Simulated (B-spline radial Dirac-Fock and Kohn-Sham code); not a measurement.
**Atomic radon: differential elastic cross section for electrons at 15.3 keV**

The computed values come from a B-spline atomic structure program: relativistic (Dirac) partial waves in the static field of the Dirac-Fock atom with Furness-McCarthy exchange, without polarisation or absorption potentials.

Input file task.json (cfg lists n, l and occupation; rrms is the nuclear radius in fm):

```json
{"items": [{
  "Z": 86,
  "q": 0,
  "cfg": [[1, 0, 2], [2, 0, 2], [2, 1, 6], [3, 0, 2], [3, 1, 6], [3, 2, 10], [4, 0, 2], [4, 1, 6], [4, 2, 10], [4, 3, 14], [5, 0, 2], [5, 1, 6], [5, 2, 10], [6, 0, 2], [6, 1, 6]],
  "A": 222,
  "rrms": 5.6915,
  "do": "elastic",
  "energies": [[15300.0, 0]],
  "theta": [5, 10, 15, 20, 25, 30, 35, 40, 45, 50, 55, 60, 65, 70, 75, 80, 85, 90, 95, 100, 105, 110, 115, 120, 125, 130, 135, 140, 145, 150, 155, 160, 165, 170, 175]
}]}
```

Run with: `python xray2_run.py task.json out`

```
θ (°)  dσ/dΩ (Å²/sr)  Sherman function
    5           5.08             0.000
   10          0.668             0.002
   15          0.199             0.003
   20         0.0848             0.001
   25         0.0456            -0.007
   30         0.0275            -0.017
   35         0.0177            -0.024
   40         0.0120            -0.021
   45        0.00854            -0.006
   50        0.00626             0.021
   55        0.00472             0.058
   60        0.00363             0.098
   65        0.00285             0.135
   70        0.00229             0.160
   75        0.00187             0.165
   80        0.00157             0.144
   85        0.00135             0.095
   90        0.00120             0.023
   95        0.00111            -0.065
  100        0.00105            -0.154
  105        0.00104            -0.232
  110        0.00105            -0.289
  115        0.00108            -0.324
  120        0.00113            -0.337
  125        0.00120            -0.333
  130        0.00126            -0.317
  135        0.00134            -0.292
  140        0.00141            -0.262
  145        0.00148            -0.230
  150        0.00155            -0.197
  155        0.00161            -0.163
  160        0.00166            -0.129
  165        0.00170            -0.096
  170        0.00173            -0.064
  175        0.00175            -0.032
```

The total elastic cross section is 0.803 Å², the first transport cross section 0.0277 Å² and the second, weighted with (3/2) sin²θ, 0.0462 Å². The mean deflection is ⟨1 − cos θ⟩ = 0.0345, and 0.97 % of the collisions scatter beyond 90°.

On this grid of angles the cross section has a minimum near 105°.
